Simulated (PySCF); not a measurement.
Correlation energy of La²⁺ (lanthanum, charge +2)

[Xe] 6s1, 2S determinant (an excited configuration). Computed with PySCF 2.14 in cc-pVDZ-X2C, with scalar relativity by spin-free X2C-1e. Frozen: [Ar] 3d10; 27 electrons correlated.

```json
{"level": "CCSD", "correlation energy (mhartree)": "-643.59"}
{"level": "(T)", "correlation energy (mhartree)": "-13.32"}
{"level": "CCSD(T)", "correlation energy (mhartree)": "-656.91"}
```

Diagnostics: T1 = 0.0044, D1 = 0.0316, largest double amplitude 0.029.

Cost of the coupled-cluster step: about 70 core-seconds, for 27 correlated electrons.

This basis was not built for core-valence correlation, so the inner-shell part is incomplete.
